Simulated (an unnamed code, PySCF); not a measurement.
Al2(mu-F)2(OH)4 (Al2F2H4O4), SMILES [Al]([OH])([F])[OH].[F][Al]([OH])[OH] (of the two monomers; the molecule is their bridged dimer), neutral, multiplicity 1. Atoms are numbered in the order given.

```xyz
12

Al     0.1300     1.4052     0.0000
Al    -0.1307    -1.3917     0.0000
F     -0.0002     0.0068     1.1733
O      1.7287     1.9619     0.0000
H      1.9906     2.8854     0.0000
O     -1.2143     2.4291     0.0000
H     -2.1459     2.1992     0.0000
F     -0.0002     0.0068    -1.1733
O      1.2133    -2.4159     0.0000
H      2.1450    -2.1865     0.0000
O     -1.7295    -1.9480     0.0000
H     -1.9916    -2.8714     0.0000
```
Charge 0, spin multiplicity 1.

The structure is a stationary point at B3LYP-D3(BJ)/def2-SVP. The isomer is the one that the SMILES or the coordinates give; other isomers of the formula were not compared. Other conformers were not sampled.

Two levels are set side by side: PBE-D3(BJ)/def2-SVP (unnamed code) and B3LYP-D3(BJ)/def2-SVP (unnamed code). Each level has its own optimised geometry; the coordinates shown are those of the second. Frequencies come from the Hessian of PySCF at each geometry. Differences are taken from unrounded values.

```tsv
quantity	B3LYP-D3(BJ)
mean bond length (Å)	1.595
bond Al1–Al2 (Å)	2.809
bond Al1–F3 (Å)	1.830
bond Al1–O4 (Å)	1.693
bond Al1–O6 (Å)	1.690
bond Al1–F8 (Å)	1.830
bond Al2–F3 (Å)	1.830
bond Al2–F8 (Å)	1.830
bond Al2–O9 (Å)	1.690
bond Al2–O11 (Å)	1.693
bond O4–H5 (Å)	0.960
bond O6–H7 (Å)	0.960
bond O9–H10 (Å)	0.960
bond O11–H12 (Å)	0.960
highest harmonic wavenumber (cm⁻¹)	3950
mean harmonic wavenumber (cm⁻¹)	890
zero-point energy (kcal/mol)	38.15
```

Q: What does PBE-D3(BJ) give, and how far is it from B3LYP-D3(BJ)? (The exact figures need the calculation; the answer reports its results.)

A: 
```json
[
 {"quantity": "mean bond length (Å)", "PBE-D3(BJ)": "1.607", "PBE-D3(BJ) minus B3LYP-D3(BJ)": "0.012"},
 {"quantity": "bond Al1–Al2 (Å)", "PBE-D3(BJ)": "2.820", "PBE-D3(BJ) minus B3LYP-D3(BJ)": "0.011"},
 {"quantity": "bond Al1–F3 (Å)", "PBE-D3(BJ)": "1.844", "PBE-D3(BJ) minus B3LYP-D3(BJ)": "0.014"},
 {"quantity": "bond Al1–O4 (Å)", "PBE-D3(BJ)": "1.707", "PBE-D3(BJ) minus B3LYP-D3(BJ)": "0.014"},
 {"quantity": "bond Al1–O6 (Å)", "PBE-D3(BJ)": "1.705", "PBE-D3(BJ) minus B3LYP-D3(BJ)": "0.015"},
 {"quantity": "bond Al1–F8 (Å)", "PBE-D3(BJ)": "1.844", "PBE-D3(BJ) minus B3LYP-D3(BJ)": "0.014"},
 {"quantity": "bond Al2–F3 (Å)", "PBE-D3(BJ)": "1.844", "PBE-D3(BJ) minus B3LYP-D3(BJ)": "0.014"},
 {"quantity": "bond Al2–F8 (Å)", "PBE-D3(BJ)": "1.844", "PBE-D3(BJ) minus B3LYP-D3(BJ)": "0.014"},
 {"quantity": "bond Al2–O9 (Å)", "PBE-D3(BJ)": "1.705", "PBE-D3(BJ) minus B3LYP-D3(BJ)": "0.015"},
 {"quantity": "bond Al2–O11 (Å)", "PBE-D3(BJ)": "1.707", "PBE-D3(BJ) minus B3LYP-D3(BJ)": "0.014"},
 {"quantity": "bond O4–H5 (Å)", "PBE-D3(BJ)": "0.968", "PBE-D3(BJ) minus B3LYP-D3(BJ)": "0.009"},
 {"quantity": "bond O6–H7 (Å)", "PBE-D3(BJ)": "0.968", "PBE-D3(BJ) minus B3LYP-D3(BJ)": "0.009"},
 {"quantity": "bond O9–H10 (Å)", "PBE-D3(BJ)": "0.968", "PBE-D3(BJ) minus B3LYP-D3(BJ)": "0.009"},
 {"quantity": "bond O11–H12 (Å)", "PBE-D3(BJ)": "0.968", "PBE-D3(BJ) minus B3LYP-D3(BJ)": "0.009"},
 {"quantity": "highest harmonic wavenumber (cm⁻¹)", "PBE-D3(BJ)": "3838", "PBE-D3(BJ) minus B3LYP-D3(BJ)": "-112"},
 {"quantity": "mean harmonic wavenumber (cm⁻¹)", "PBE-D3(BJ)": "865", "PBE-D3(BJ) minus B3LYP-D3(BJ)": "-24"},
 {"quantity": "zero-point energy (kcal/mol)", "PBE-D3(BJ)": "37.12", "PBE-D3(BJ) minus B3LYP-D3(BJ)": "-1.04"}
]
```

GGA bonds tend to be longer and softer than those of functionals with exact exchange. Differences between two approximate levels are no errors against the true value.
